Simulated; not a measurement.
Reaction (redistribution): `CO[SiH](C)S` + `[OH][Ti]([F])([F])[SeH]` → `CO[SiH](C)[SeH]` + `[OH][Ti]([F])([F])[SH]`

Calculated with an electronic-structure code (gas phase, PBE0-D4/def2-TZVP geometries, no zero-point term in ΔE). CCSD(T)/CBS is the MP2 limit (def2-TZVPP, def2-QZVPP) plus CCSD(T) − MP2 in def2-TZVPP, frozen cores. DFT in def2-TZVPP. For Se, Ti outer-core shells are correlated without core-valence functions, which leaves a few kJ/mol of doubt a bond. Scalar relativity is left out up to krypton. One conformer a species, not always the lowest.

`CO[SiH](C)S`:

Z-matrix (Å, degrees):
```
C
O 1 1.408
H 1 1.095 2 111.1
H 1 1.097 2 111.5 3 121.5
H 1 1.091 2 108.3 3 -119.3
Si 2 1.640 1 123.7 3 -63.3
S 6 2.147 2 112.5 1 57.5
C 6 1.850 2 106.7 1 176.3
H 6 1.489 2 109.2 1 -60.4
H 7 1.342 6 94.4 2 -88.7
H 8 1.092 6 110.7 2 174.2
H 8 1.092 6 110.2 2 53.8
H 8 1.092 6 110.5 2 -65.7
```

`[OH][Ti]([F])([F])[SeH]`:

Z-matrix (Å, degrees):
```
Ti
F 1 1.753
F 1 1.751 2 109.0
O 1 1.758 2 111.7 3 125.1
Se 1 2.422 2 110.4 3 -120.0
H 4 0.958 1 141.5 2 -142.5
H 5 1.473 1 89.5 2 62.4
```

`CO[SiH](C)[SeH]`:

```xyz
13

C    -2.008   -0.577   -0.465
O    -0.735   -0.813    0.088
Si    0.555    0.173   -0.138
C     1.939   -0.519    0.878
Se    0.142    2.318    0.554
H    -2.433    0.361   -0.092
H    -2.664   -1.399   -0.174
H    -1.968   -0.535   -1.560
H     0.867    0.260   -1.591
H     2.862    0.035    0.699
H     1.702   -0.462    1.943
H     2.103   -1.568    0.622
H    -0.361    2.724   -0.764
```

`[OH][Ti]([F])([F])[SH]`:

Cartesian coordinates in Å:
```
O 1.675 -0.233 0.349
Ti 0.085 0.029 -0.358
F 0.098 1.351 -1.510
F -0.538 -1.402 -1.153
S -1.255 0.541 1.421
H 2.268 -0.929 0.634
H -2.333 0.644 0.618
```

| level | ΔE (kJ/mol) |
| --- | --- |
| ωB97M-V | 4.4 |
| B2PLYP | 6.7 |
| r2SCAN | 5.4 |
| HF/def2-TZVPP | 4.5 |
| MP2/def2-TZVPP | 6.4 |
| SCS-MP2/def2-TZVPP | 6.0 |
| MP2/def2-QZVPP | 5.9 |
| MP2/CBS(def2) | 5.4 |

Task: What does CCSD(T)/CBS give? (An estimate is asked.)

Result: Computed: +4.3 kJ/mol. The listed levels differ from it by 0.1, 2.4, 1.1, 0.2, 2.1, 1.7, 1.6, 1.1 kJ/mol.

Largest T1 diagnostic among the species: 0.024, so the coupled-cluster value is less sure than usual.

CCSD(T)/CBS has its own doubt, a few kJ/mol and more with outer-core shells, so smaller differences from it don't rank the levels.

Wall-clock times of runs on species here (7 to 13 atoms): CCSD(T)/def2-TZVPP single point (4 runs), 3.1 to 15 s each on one NVIDIA H100 GPU, with 2 threads; PBE0-D4/def2-TZVPP single point (4 runs), 3.4 to 8 s each on 2 threads, plus one NVIDIA H100 GPU for 2 of the runs; MP2/def2-QZVPP single point (3 runs), 3.7 to 16 s each on one NVIDIA H100 GPU, with 2 threads; wB97M-V/def2-TZVPP single point (4 runs), 4.2 to 20 s each on 2 threads, plus one NVIDIA H100 GPU for 2 of the runs; CCSD(T)/def2-QZVPP single point, 15 s on one NVIDIA H100 GPU, with 2 threads; PBE0-D4/def2-TZVP relaxation (4 runs), 27 to 67 s each on one NVIDIA H100 GPU, with 2 threads. The processor was AMD EPYC 7R13. The hosts and some GPUs were shared with other jobs. The program was a development build.
